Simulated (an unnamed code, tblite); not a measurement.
Cost and result up the ladder for Ru(C5H4Me)(CO)2(OH) (C8H8O3Ru) (20 atoms). The state is a singlet with charge 0. Geometry: r2SCAN-D4/def2-SVP.

Cartesian coordinates in Å:
```
Ru -0.7790 0.5365 -0.3012
C 0.9745 -0.7352 0.4785
C 1.0427 -1.4024 1.8151
C 0.5272 -1.3163 -0.7446
C 0.6778 -0.3819 -1.8071
C 1.2353 0.8213 -1.2415
C 1.4154 0.6064 0.1559
H 0.9387 -0.6732 2.6318
H 2.0090 -1.9182 1.9467
H 0.2434 -2.1501 1.9200
H 0.0422 -2.2899 -0.8286
H 0.4181 -0.5463 -2.8523
H 1.4975 1.7266 -1.7901
H 1.8416 1.3194 0.8635
C -1.6593 1.7921 -1.3345
O -2.1362 2.6035 -2.0073
C -1.3163 1.3456 1.2682
O -1.5675 1.8613 2.2736
O -2.2833 -0.8189 -0.3198
H -3.1218 -0.3801 -0.1263
```

The unnamed code on 4 threads of Arm Neoverse V2 on a shared host; xTB runs through tblite on one thread. Times are rough, summed over both states, and most runs start from the orbitals of an earlier one. PBE0-D4/def2-TZVP serves as the yardstick here, not as an exact answer. The other state is a doublet.

In the def2 sets Ru takes a core potential; there is no spin–orbit coupling. The xTB rows come from tblite.

Raw xTB energies of ions are shifted by several eV.

```tsv
level	functions	wall time	vertical IE (eV)	difference from PBE0-D4/def2-TZVP (eV)
GFN2-xTB	61	-	12.58	5.08
GFN1-xTB	69	-	13.83	6.33
PBE-D4/def2-TZVP	429	32 s	7.33	-0.17
r2SCAN-D4/def2-TZVP	429	68 s	7.38	-0.12
PBE0-D4/def2-TZVP	429	69 s	7.50	0.00
```
